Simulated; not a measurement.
The numbers below are computed, except where a source is named.
Species: Nd II. Configuration: [Kr] 4d10 4f4 5s1.5 5p6 6s1 6p0.5 (fractional occupations, a model configuration).

Code: a radial shooting solver on a logarithmic mesh with Libxc functionals. Model: scalar-relativistic Kohn-Sham, BLYP, spin-polarised, spherical densities, point nucleus; open shells are filled with parallel spins first (spin-orbit coupling, left out, can overturn this in heavy ions).

Energy parts (hartree):
total: -9623.8963
kinetic: 10243.8467
electron-nucleus: -23355.2879
Hartree: 3710.3018
exchange-correlation: -222.7569

Orbitals (lengths in bohr, moments of r in powers of bohr; <r^-3> diverges for s and p1/2):
1s up: occ. 1; eigenvalue (hartree) -1595.591; <1/r> 66.06
1s down: occ. 1; eigenvalue (hartree) -1595.589; <1/r> 66.06
2s up: occ. 1; eigenvalue (hartree) -258.3426; <1/r> 15.26
2s down: occ. 1; eigenvalue (hartree) -258.3407; <1/r> 15.26
2p up: occ. 3; eigenvalue (hartree) -230.9819; <1/r> 14.39; <r^-3> 9020
2p down: occ. 3; eigenvalue (hartree) -230.9801; <1/r> 14.39; <r^-3> 9020
3s up: occ. 1; eigenvalue (hartree) -56.29894; <1/r> 5.561
3s down: occ. 1; eigenvalue (hartree) -56.25771; <1/r> 5.564
3p up: occ. 3; eigenvalue (hartree) -47.67212; <1/r> 5.254; <r^-3> 1835
3p down: occ. 3; eigenvalue (hartree) -47.63106; <1/r> 5.257; <r^-3> 1837
3d up: occ. 5; eigenvalue (hartree) -35.69991; <1/r> 4.987; <r^-3> 250.5
3d down: occ. 5; eigenvalue (hartree) -35.66770; <1/r> 4.990; <r^-3> 250.9
4s up: occ. 1; eigenvalue (hartree) -11.49094; <1/r> 2.327
4s down: occ. 1; eigenvalue (hartree) -11.37826; <1/r> 2.327
4p up: occ. 3; eigenvalue (hartree) -8.66717; <1/r> 2.143; <r^-3> 399.3
4p down: occ. 3; eigenvalue (hartree) -8.55385; <1/r> 2.143; <r^-3> 399.4
4d up: occ. 5; eigenvalue (hartree) -4.65523; <1/r> 1.872; <r^-3> 44.84
4d down: occ. 5; eigenvalue (hartree) -4.54077; <1/r> 1.872; <r^-3> 44.86
5s up: occ. 1; eigenvalue (hartree) -1.83942; <1/r> 0.9096
5s down: occ. 0.5; eigenvalue (hartree) -1.75418; <1/r> 0.8978
5p up: occ. 3; eigenvalue (hartree) -1.14608; <1/r> 0.7726; <r^-3> 56.64
5p down: occ. 3; eigenvalue (hartree) -1.07755; <1/r> 0.7579; <r^-3> 53.82
4f up: occ. 4; eigenvalue (hartree) -0.42561; <1/r> 1.277; <r^-3> 5.055
6s up: occ. 1; eigenvalue (hartree) -0.35181; <1/r> 0.3311
4f down: occ. 0; eigenvalue (hartree) -0.32144; <1/r> 1.247; <r^-3> 4.877
6p up: occ. 0.5; eigenvalue (hartree) -0.22793; <1/r> 0.2664; <r^-3> 6.457

The highest occupied level is 6p up at -6.202 eV. The configuration is held as typed, so some empty levels lie below it. Spin moment in Bohr magnetons: 6.

Run on one thread of a shared host, so times are rough (Arm Neoverse V2): 0.27 s of CPU time, 0.27 s wall, 14 iterations on 2648 mesh points.
